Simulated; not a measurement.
Input (SVWN5/def2-TZVPD):

Input:
```yaml
crystal:
  periodic: [false, false, false]
  atoms:
    - {symbol: S, position_ang: [-0.92033396, 0.01263961, 0.45810799]}
    - {symbol: S, position_ang: [0.82388438, 0.04083510, -0.47353801]}
    - {symbol: H, position_ang: [1.54319333, -0.85559544, 0.24688016]}
basis:
  gaussian:
    orbitals: def2-TZVPD
hamiltonian:
  xc: {name: SVWN5}
total_charge: -1
```

Output:

```
Functional definition: SVWN5
integrals: 0.03 GiB planned
637 factors; their error is unknown
mean field: 0.22 GiB planned
mean field evaluation 1: about -21613.6937 eV, gradient 2.0e1 eV
mean field evaluation 2: about -21611.2961 eV, gradient 3.6e1 eV
mean field evaluation 4: about -21614.5764 eV, gradient 2.4e0 eV
mean field evaluation 8: about -21614.5938 eV, gradient 2.1e-2 eV
mean field evaluation 16: about -21614.5863 eV, gradient 2.7e-5 eV
mean field -21614.58627007 eV, -794.3213945322 hartree, gradient 2.7e-5 eV, S^2 0.000000; 0 other end points of the search recorded, 0 dependent functions left out
reference -21614.58631048 eV, -794.3213960175 hartree; 17, 17 occupied and 84, 84 virtual orbitals, 637 factors
Total energy: -21614.58631048 eV, -794.3213960175 hartree
```

This state (charge -1, singlet) is run at the relaxed geometry of the species with charge 0 and multiplicity 2.
